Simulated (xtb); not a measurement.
Relaxation of [InH2]+ (start shape: bent 90). Method: GFN2-xTB in xtb.

```bash
xtb start.xyz --gfn 2 --chrg 1 --uhf 0 --ohess vtight --cycles 600 --iterations 500
```

```xyz
3

In    -0.245056    -0.519458    -0.546772
H      0.059751     1.134817    -0.529851
H      0.185305    -0.615359     1.076623
```

Output:

```
   -------------------------------------------------
          |                Calculation Setup                |
           -------------------------------------------------

          program call               : xtb start.xyz --gfn 2 --chrg 1 --uhf 0 --ohess vtight --cycles 600 --iterations 500
          coordinate file            : start.xyz


           -------------------------------------------------
          |                 G F N 2 - x T B                 |
           -------------------------------------------------

        Reference                      10.1021/acs.jctc.8b01176
      * Hamiltonian:
        H0-scaling (s, p, d)           1.850000    2.230000    2.230000
        zeta-weighting                 0.500000
      * Dispersion:
        s8                             2.700000
        a1                             0.520000
        a2                             5.000000
        s9                             5.000000
      * Repulsion:
        kExp                           1.500000    1.000000
        rExp                           1.000000
      * Coulomb:
        alpha                          2.000000
        third order                    shell-resolved
        anisotropic                    true
        a3                             3.000000
        a5                             4.000000
        cn-shift                       1.200000
        cn-exp                         4.000000
        max-rad                        5.000000


          ...................................................
          :                      SETUP                      :
          :.................................................:
          :  # basis functions                  12          :
          :  # atomic orbitals                  11          :
          :  # shells                            5          :
          :  # electrons                         4          :
          :  max. iterations                   500          :
          :  Hamiltonian                  GFN2-xTB          :
          :  restarted?                      false          :
          :  GBSA solvation                  false          :
          :  PC potential                    false          :
          :  electronic temp.          300.0000000     K    :
          :  accuracy                    1.0000000          :
          :  -> integral cutoff          0.2500000E+02      :
          :  -> integral neglect         0.1000000E-07      :
          :  -> SCF convergence          0.1000000E-05 Eh   :
          :  -> wf. convergence          0.1000000E-03 e    :
          :  Broyden damping             0.4000000          :
          :  net charge                          1          :
          :  unpaired electrons                  0          :
          ...................................................

 iter      E             dE          RMSdq      gap      omega  full diag
   1     -1.6720060 -0.167201E+01  0.214E+01    1.38       0.0  T
   2     -1.6797082 -0.770224E-02  0.119E+01    1.22       1.0  T
   3     -1.6808065 -0.109828E-02  0.128E+00    0.91       1.0  T
   4     -1.6809016 -0.950343E-04  0.478E-01    0.93       1.0  T
   5     -1.6809092 -0.766904E-05  0.767E-02    0.93       1.0  T
   6     -1.6809096 -0.328253E-06  0.559E-03    0.94      10.3  T
   7     -1.6809096 -0.999926E-08  0.189E-03    0.93      30.5  T
   8     -1.6809096 -0.130202E-08  0.448E-04    0.93     128.8  T
   9     -1.6809096 -0.257905E-10  0.189E-04    0.93     305.6  T

   *** convergence criteria satisfied after 9 iterations ***

         #    Occupation            Energy/Eh            Energy/eV
      -------------------------------------------------------------
         1        2.0000           -0.8319612             -22.6388
         2        2.0000           -0.6477285             -17.6256 (HOMO)
         3                         -0.6133690             -16.6906 (LUMO)
         4                         -0.4299429             -11.6993
         5                         -0.3885588             -10.5732
         6                         -0.3405505              -9.2669
         7                         -0.3157512              -8.5920
       ...                                ...                  ...
        11                          0.3031252               8.2485
      -------------------------------------------------------------
                  HL-Gap            0.0343595 Eh            0.9350 eV
             Fermi-level           -0.6305487 Eh          -17.1581 eV


         :::::::::::::::::::::::::::::::::::::::::::::::::::::
         ::                     SUMMARY                     ::
         :::::::::::::::::::::::::::::::::::::::::::::::::::::
         :: total energy              -1.672159236284 Eh    ::
         :: gradient norm              0.062467773379 Eh/a0 ::
         :: HOMO-LUMO gap              0.934968436330 eV    ::
         ::.................................................::
[...]
          |                Numerical Hessian                |
           -------------------------------------------------
step length          :   0.00500
SCC accuracy         :   0.30000
Hessian scale factor :   1.00000
frozen atoms in %    :   0.00000    0
RMS gradient         :   0.00000

writing file <hessian>.

 vibrational frequencies (cm⁻¹)
eigval :        0.00     0.00     0.00     0.00     0.00   308.45
eigval :      308.54  1306.31  1506.50
           -------------------------------------------------
          |                Property Printout                |
           -------------------------------------------------

    * Orbital Energies and Occupations

         #    Occupation            Energy/Eh            Energy/eV
      -------------------------------------------------------------
         1        2.0000           -0.8229943             -22.3948
         2        2.0000           -0.6564189             -17.8621 (HOMO)
         3                         -0.5618081             -15.2876 (LUMO)
         4                         -0.4117159             -11.2034
         5                         -0.4117159             -11.2034
         6                         -0.3184448              -8.6653
         7                         -0.3184448              -8.6653
         8                         -0.2949898              -8.0271
         9                         -0.2949898              -8.0271
        10                          0.2235115               6.0821
        11                          0.2996776               8.1546
      -------------------------------------------------------------
                  HL-Gap            0.0946108 Eh            2.5745 eV
             Fermi-level           -0.6091135 Eh          -16.5748 eV

     #   Z          covCN         q      C6AA      α(0)
     1  49 In       1.794     0.652   344.365    41.346
     2   1 H        0.897     0.174     1.243     1.745
     3   1 H        0.897     0.174     1.243     1.745

 Mol. C6AA /au·bohr⁶  :        429.062426
 Mol. C8AA /au·bohr⁸  :      54354.061452
 Mol. α(0) /au        :         44.835133


Wiberg/Mayer (AO) data.
largest (>0.10) Wiberg bond orders for each atom

 ---------------------------------------------------------------------------
     #   Z sym  total        # sym  WBO       # sym  WBO       # sym  WBO
 ---------------------------------------------------------------------------
     1  49 In   1.210 --     3 H    0.605     2 H    0.605
     2   1 H    0.970 --     1 In   0.605     3 H    0.365
     3   1 H    0.970 --     1 In   0.605     2 H    0.365
 ---------------------------------------------------------------------------

Topologies differ in total number of bonds
Writing topology from bond orders to xtbtopo.mol

molecular dipole:
                 x           y           z       tot (Debye)
 q only:       -0.000      -0.000      -0.000
   full:       -0.000      -0.000      -0.000       0.000
molecular quadrupole (traceless):
                xx          xy          yy          xz          yz          zz
 q only:       -1.867      -0.219       1.174       0.201      -2.806       0.693
  q+dip:       -2.594      -0.305       1.631       0.280      -3.899       0.963
   full:       -0.124      -0.015       0.078       0.013      -0.187       0.046

           -------------------------------------------------
Molecule has the following symmetry elements: (i) (Cinf) (C2) 2*(sigma)
It seems to be the Dinfh point group
          |                Geometry Summary                 |
           -------------------------------------------------

      molecular mass/u    :      116.8339681
   center of mass at/Å    :       -0.0000271      -0.0000562      -0.0000612
  moments of inertia/u·Å² :        0.3586445E-07   0.6106534E+01   0.6106534E+01
rotational constants/cm⁻¹ :        0.4700374E+09   0.2760589E+01   0.2760589E+01

           -------------------------------------------------
          |               Frequency Printout                |
           -------------------------------------------------
 vibrational frequencies (cm⁻¹)
eigval :        0.00     0.00     0.00     0.00     0.00   308.45
eigval :      308.54  1306.31  1506.50
 reduced masses (amu)
   1:  1.01   2:112.85   3:112.85   4:112.85   5:  1.01   6:  2.97   7:  2.97   8:  1.01
   9:  2.97
 IR intensities (km·mol⁻¹)
   1:  0.00   2:  8.34   3:  8.34   4:  8.34   5:  0.00   6:  0.07   7:  0.08   8:  0.00
   9: 84.52
 Raman intensities (Ä⁴*amu⁻¹)
   1:  0.00   2:  0.00   3:  0.00   4:  0.00   5:  0.00   6:  0.00   7:  0.00   8:  0.00
   9:  0.00
 output can be read by thermo (or use thermo option).
 writing <g98.out> molden fake output.
 recommended (thermochemical) frequency scaling factor: 1.0
           -------------------------------------------------
          |             Thermodynamic Functions             |
           -------------------------------------------------

din symmetry found (for desy threshold:  0.10E+00) used in thermo

          ...................................................
          :                      SETUP                      :
          :.................................................:
          :  # frequencies                           4      :
          :  # imaginary freq.                       0      :
          :  linear?                              true      :
          :  only rotor calc.                    false      :
          :  symmetry                              din      :
          :  rotational number                       2      :
          :  scaling factor                  1.0000000      :
          :  rotor cutoff                   50.0000000 cm⁻¹ :
          :  imag. cutoff                  -20.0000000 cm⁻¹ :
          :.................................................:

    mode    ω/cm⁻¹     T·S(HO)/kcal·mol⁻¹    T·S(FR)/kcal·mol⁻¹   T·S(vib)
   ------------------------------------------------------------------------
   ------------------------------------------------------------------------

   temp. (K)  partition function   enthalpy   heat capacity  entropy
                                   cal/mol     cal/K/mol   cal/K/mol   J/K/mol
 298.15  VIB   1.67                  523.966      3.532      2.779
         ROT   37.5                  592.502      1.987      9.191
         INT   62.8                 1116.467      5.520     11.971
         TR   0.122E+28             1481.254      4.968     40.164
         TOT                        2597.7212    10.4879    52.1344   218.1304

       T/K    H(0)-H(T)+PV         H(T)/Eh          T*S/Eh         G(T)/Eh
   ------------------------------------------------------------------------
    298.15    0.413973E-02    0.119534E-01    0.247707E-01   -0.128173E-01
   ------------------------------------------------------------------------

         :::::::::::::::::::::::::::::::::::::::::::::::::::::
         ::                  THERMODYNAMIC                  ::
         :::::::::::::::::::::::::::::::::::::::::::::::::::::
         :: total free energy          -1.734116087253 Eh   ::
         ::.................................................::
         :: total energy               -1.721298739751 Eh   ::
         :: zero point energy           0.007813667551 Eh   ::
         :: G(RRHO) w/o ZPVE           -0.020631015052 Eh   ::
         :: G(RRHO) contrib.           -0.012817347501 Eh   ::
         :::::::::::::::::::::::::::::::::::::::::::::::::::::

optimized geometry written to: xtbopt.xyz


           -------------------------------------------------
          | TOTAL ENERGY               -1.721298739751 Eh   |
          | TOTAL ENTHALPY             -1.709345340022 Eh   |
          | TOTAL FREE ENERGY          -1.734116087253 Eh   |
          | GRADIENT NORM               0.000003926950 Eh/α |
          | HOMO-LUMO GAP               2.574490415402 eV   |
           -------------------------------------------------
```

Outcome: the intended bonds are there, in a shape that is linear; minimum. Bonds are judged by distance (1.2 times the sum of covalent radii, 1.32 for bridging hydrogen, 1.5 where pieces are held stiffly; atoms across a flat four-ring of two O, N, S or halogen bridges, and doubly bridged s-block atoms, are not joined).
